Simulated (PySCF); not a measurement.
Al(H)2(Cl)(MeCN) (C2H5AlClN), SMILES CC#N.[AlH2][Cl] (of its parts, which are bonded in the computed structure), neutral, multiplicity 1.

The structure is a stationary point at B3LYP-D3(BJ)/def2-SVP. The structure was generated by enumeration; whether it is a known compound was not checked.

Computed with PySCF with PBE/def2-TZVP.

Isolated molecule, no solvent.

```yaml
total_energy: -836.23853 hartree
highest_occupied_level: -5.99 eV
lowest_empty_level: -2.20 eV
orbital_gap: 3.79 eV
dipole_moment: 8.77 D
quadrupole, principal values (traceless, Buckingham form, about the centre of nuclear charge): -11.06, -9.09, 20.14 D·Å
mean_static_polarisability: 74.0 bohr³ (10.97 Å³)
polarisability_principal_values: 57.8, 67.0, 97.2 bohr³
```
